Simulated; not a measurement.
Species: Cf I. Configuration: [Rn] 5f10 7s1.75 6d0.25 (fractional occupations, a model configuration).

All-electron calculation, scalar-relativistic Kohn-Sham, r2SCAN, spin-polarised, spherical densities, finite nucleus; open shells are filled with parallel spins first (spin-orbit coupling, left out, can overturn this in heavy ions); meta-GGA in the generalised Kohn-Sham scheme; Fermi nuclear charge, rms radius 5.84 fm (estimated from 0.836 A^(1/3) + 0.57 fm). Program: a radial shooting solver on a logarithmic mesh with Libxc functionals.

Energy parts (Ry):
| part | energy |
|---|---|
| total | -65833.8463 |
| kinetic | 79586.2029 |
| electron-nucleus | -168651.2388 |
| Hartree | 24291.5630 |
| exchange-correlation | -1060.3733 |

Orbitals (lengths in bohr, moments of r in powers of bohr; r(max) is where P^2 peaks):
orbital  occ.  eigenvalue (Ry)    r(max)   <1/r>
1s down     1        -9968.777  0.007210   138.0
1s up       1        -9968.777  0.007210   138.0
2s up       1        -1913.390   0.04368   32.60
2s down     1        -1913.390   0.04368   32.60
2p up       3        -1551.978   0.03806   26.21
2p down     3        -1551.977   0.03806   26.21
3s up       1        -493.9227    0.1241   11.95
3s down     1        -493.8682    0.1241   11.95
3p up       3        -394.7634    0.1285   10.17
3p down     3        -394.7056    0.1285   10.17
3d up       5        -316.6632    0.1055   9.353
3d down     5        -316.6189    0.1055   9.353
4s up       1        -130.9838    0.2757   5.229
4s down     1        -130.9589    0.2757   5.228
4p up       3        -98.57766    0.2975   4.527
4p down     3        -98.56270    0.2975   4.526
4d up       5        -68.68532    0.3001   4.083
4d down     5        -68.66592    0.3002   4.082
4f up       7        -38.12986    0.2581   3.740
4f down     7        -38.08575    0.2582   3.740
5s up       1        -29.93248    0.5653   2.390
5s down     1        -29.78427    0.5644   2.398
5p up       3        -19.70195    0.6307   2.044
5p down     3        -19.49608    0.6294   2.051
5d up       5         -9.58080    0.7043   1.716
5d down     5         -9.33485    0.7025   1.722
6s up       1         -4.29770     1.189   1.019
6s down     1         -4.10622     1.195   1.006
6p up       3         -1.88889     1.441  0.7854
6p down     3         -1.76264     1.453  0.7720
5f up       7         -0.39055    0.8687   1.146
7s up       1         -0.31309     3.333  0.3146
7s down  0.75         -0.27031     3.472  0.2997
5f down     3         -0.16656    0.8703   1.118
7p up       0         -0.06408     4.765  0.2071
6d up    0.25         -0.06392     2.343  0.3667
7p down     0         -0.03182     4.797  0.2180
6d down     0         -0.00896     2.477  0.3536

The highest occupied level is 6d up at -0.870 eV. The configuration is held as typed, so some empty levels lie below it. The spin density at the nucleus is 61.0 e/bohr^3 (1s 0.4, 2s -1.4, 3s -26.6, 4s 34.6, 5s -101.2, 6s 84.3, 7s 71.0). Spin moment in Bohr magnetons: 4.5.

Time and hardware: the calculation behind this took 0.5 s of wall time on one thread (processor not recorded).
